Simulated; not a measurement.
Consider the formal exchange of groups at the Si–C bond: `CC[Si](N)(N)F` + `OC(O)F` → `N[SiH](N)F` + `CCOC(O)F`.

Gas-phase electronic energies from the program, PBE0-D4/def2-TZVP geometries. CBS: MP2 limit from def2 TZ/QZ plus the TZ coupled-cluster correction, frozen cores. DFT in def2-TZVPP. B3LYP here is the variant with VWN-RPA as its local correlation; programs differ in this. One conformer a species, not always the lowest.

`CC[Si](N)(N)F`:

Cartesian coordinates in Å:
```
C 1.308 0.144 -1.353
C -0.147 0.541 -1.116
Si -0.830 -0.003 0.529
N -0.746 -1.656 0.932
N -0.008 0.840 1.755
F -2.411 0.284 0.447
H 1.664 0.472 -2.333
H 1.970 0.576 -0.598
H 1.432 -0.942 -1.307
H -0.789 0.116 -1.894
H -0.266 1.628 -1.201
H 0.123 -2.098 1.176
H -1.435 -2.313 0.608
H 0.299 1.789 1.629
H -0.163 0.622 2.726
```

`OC(O)F`:

```xyz
7

O     0.215   -1.034    0.563
C    -0.365    0.125    0.087
O     0.408    0.774   -0.836
F    -0.542    0.897    1.191
H     0.345   -1.627   -0.183
H    -1.343   -0.039   -0.376
H     1.282    0.903   -0.446
```

`N[SiH](N)F`:

Z-matrix (Å, degrees):
```
Si
N 1 1.694
F 1 1.604 2 116.3
N 1 1.699 2 107.9 3 116.0
H 1 1.482 2 106.1 3 -115.6
H 2 1.006 1 121.4 3 85.7
H 2 1.007 1 121.8 3 -68.8
H 4 1.006 1 121.0 2 -157.4
H 4 1.006 1 121.2 2 50.4
```

`CCOC(O)F`:

Z-matrix (Å, degrees):
```
C
C 1 1.513
H 1 1.090 2 111.6
H 1 1.093 2 109.6 3 120.1
H 1 1.092 2 110.4 3 -120.9
O 2 1.422 1 113.6 3 65.2
H 2 1.092 1 110.4 3 -177.3
H 2 1.098 1 110.7 3 -58.3
C 6 1.371 2 115.5 1 -84.3
O 9 1.370 6 114.1 2 82.1
F 9 1.364 6 105.2 2 -157.7
H 9 1.096 6 112.4 2 -39.9
H 10 0.965 9 107.6 6 49.5
```

```json
{"level": "PBE-D4", "ΔE (kcal/mol)": "17.2", "difference from CCSD(T)/CBS": "-0.2"}
{"level": "B3LYP-D4", "ΔE (kcal/mol)": "16.4", "difference from CCSD(T)/CBS": "-1.0"}
{"level": "ωB97M-V", "ΔE (kcal/mol)": "17.2", "difference from CCSD(T)/CBS": "-0.2"}
{"level": "r2SCAN", "ΔE (kcal/mol)": "16.9", "difference from CCSD(T)/CBS": "-0.5"}
{"level": "PBE0", "ΔE (kcal/mol)": "17.0", "difference from CCSD(T)/CBS": "-0.4"}
{"level": "B3LYP", "ΔE (kcal/mol)": "15.0", "difference from CCSD(T)/CBS": "-2.4"}
{"level": "HF/def2-TZVPP", "ΔE (kcal/mol)": "13.8", "difference from CCSD(T)/CBS": "-3.6"}
{"level": "MP2/def2-TZVPP", "ΔE (kcal/mol)": "18.1", "difference from CCSD(T)/CBS": "0.7"}
{"level": "SCS-MP2/def2-TZVPP", "ΔE (kcal/mol)": "16.5", "difference from CCSD(T)/CBS": "-0.9"}
{"level": "CCSD/def2-TZVPP", "ΔE (kcal/mol)": "16.7", "difference from CCSD(T)/CBS": "-0.7"}
{"level": "CCSD(T)/def2-TZVPP", "ΔE (kcal/mol)": "16.8", "difference from CCSD(T)/CBS": "-0.6"}
{"level": "HF/def2-QZVPP", "ΔE (kcal/mol)": "13.7", "difference from CCSD(T)/CBS": "-3.7"}
{"level": "MP2/def2-QZVPP", "ΔE (kcal/mol)": "18.4", "difference from CCSD(T)/CBS": "1.0"}
{"level": "SCS-MP2/def2-QZVPP", "ΔE (kcal/mol)": "16.8", "difference from CCSD(T)/CBS": "-0.6"}
{"level": "HF/CBS(def2)", "ΔE (kcal/mol)": "13.7", "difference from CCSD(T)/CBS": "-3.7"}
{"level": "CCSD/CBS(def2)", "ΔE (kcal/mol)": "17.3", "difference from CCSD(T)/CBS": "-0.1"}
{"level": "CCSD(T)/CBS", "ΔE (kcal/mol)": "17.4", "difference from CCSD(T)/CBS": "0"}
```

Largest T1 diagnostic among the species: 0.011.

In def2-TZVPP, CCSD(T) changes the Hartree–Fock value by +2.9 kcal/mol (the triples alone add +0.1 kcal/mol) and MP2 changes it by +4.2 kcal/mol. The D4 term adds +1.3 kcal/mol with B3LYP and +0.8 kcal/mol with PBE0; it sums over pairs of atoms, weighted by their polarisabilities, and B3LYP, whose exchange is more repulsive, gets the larger term.

CCSD(T)/CBS has its own doubt, a few kJ/mol and more with outer-core shells, so smaller differences from it don't rank the levels.

Wall-clock times of runs on species here (7 to 15 atoms): PBE-D4/def2-TZVPP single point (4 runs), 1.5 to 4 s each on 2 threads, plus one NVIDIA H100 GPU for 2 of the runs; B3LYP-D4/def2-TZVPP single point (4 runs), 1.8 to 6 s each on 2 threads, plus one NVIDIA H100 GPU for 2 of the runs; B97M-V/def2-TZVPP single point (2 runs), 7 to 9.5 s each on 2 threads; MP2/def2-QZVPP single point (4 runs), 2.7 to 19 s each on 2 threads, plus one NVIDIA H100 GPU for 2 of the runs; PBE0-D4/def2-TZVP relaxation (4 runs), 6 to 35 s each on 2 threads, plus one NVIDIA H100 GPU for 2 of the runs; PBE0-D4/def2-TZVP vibrational analysis (2 runs), 60 s to 1.8 min each on 2 threads. They ran on AMD EPYC 7R13 or Arm Neoverse V1 (where recorded). Some hosts and some GPUs were shared with other jobs. The program was a development build.
